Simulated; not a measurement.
The numbers below are computed, except where a source is named.
Species: Yb IV. Configuration: [Kr] 4d10 4f13 5p6 5f2 (not the ground configuration). Code: a radial shooting solver on a logarithmic mesh with Libxc functionals. Model: Dirac Kohn-Sham, XLYP, spin-unpolarised, spherical densities, point nucleus; open shells fill j = l - 1/2 first.

Unscreened Slater integrals over Kohn-Sham orbitals (cm^-1). Large and small components are both included. Empty in this configuration: 5s1/2.

| integral | value |
|---|---|
| F0(5f5/2,5f5/2) | 53922 |
| F2(5f5/2,5f5/2) | 28536 |
| F4(5f5/2,5f5/2) | 18837 |
| F0(5f5/2,4f7/2) | 71403 |
| F2(5f5/2,4f7/2) | 8345.1 |
| F4(5f5/2,4f7/2) | 3223.1 |
| G2(5f5/2,4f7/2) | 3023.2 |
| G4(5f5/2,4f7/2) | 2161.2 |
| G6(5f5/2,4f7/2) | 1623.3 |
| F0(5f5/2,4f5/2) | 71460 |
| F2(5f5/2,4f5/2) | 8226.7 |
| F4(5f5/2,4f5/2) | 3177.6 |
| G0(5f5/2,4f5/2) | 3119.6 |
| G2(5f5/2,4f5/2) | 3024.5 |
| G4(5f5/2,4f5/2) | 2155.5 |
| F0(5f5/2,5p3/2) | 68473 |
| F2(5f5/2,5p3/2) | 17149 |
| G2(5f5/2,5p3/2) | 6445.7 |
| G4(5f5/2,5p3/2) | 4453.3 |
| F0(5f5/2,5s1/2) | 69188 |
| G3(5f5/2,5s1/2) | 2649.9 |
| F0(4f7/2,4f7/2) | 286130 |
| F2(4f7/2,4f7/2) | 135590 |
| F4(4f7/2,4f7/2) | 84960 |
| F6(4f7/2,4f7/2) | 61088 |
| F0(4f7/2,4f5/2) | 288220 |
| F2(4f7/2,4f5/2) | 136630 |
| F4(4f7/2,4f5/2) | 85627 |
| G2(4f7/2,4f5/2) | 136220 |
| G4(4f7/2,4f5/2) | 85380 |
| G6(4f7/2,4f5/2) | 61397 |
| F0(4f7/2,5p3/2) | 175830 |
| F2(4f7/2,5p3/2) | 59073 |
| G2(4f7/2,5p3/2) | 28792 |
| G4(4f7/2,5p3/2) | 22724 |
| F0(4f7/2,5s1/2) | 199100 |
| G3(4f7/2,5s1/2) | 35864 |
| F0(4f5/2,4f5/2) | 290350 |
| F2(4f5/2,4f5/2) | 137710 |
| F4(4f5/2,4f5/2) | 86324 |
| F0(4f5/2,5p3/2) | 176300 |
| F2(4f5/2,5p3/2) | 58521 |
| G2(4f5/2,5p3/2) | 28000 |
| G4(4f5/2,5p3/2) | 22193 |
| F0(4f5/2,5s1/2) | 199750 |
| G3(4f5/2,5s1/2) | 35139 |
| F0(5p3/2,5p3/2) | 145800 |
| F2(5p3/2,5p3/2) | 79096 |
| F0(5p3/2,5s1/2) | 156330 |
| G1(5p3/2,5s1/2) | 103230 |
| F0(5s1/2,5s1/2) | 170480 |

Cost: the calculation behind this needed 0.26 s of wall time on one thread of Arm Neoverse N1. The host was shared with other jobs.
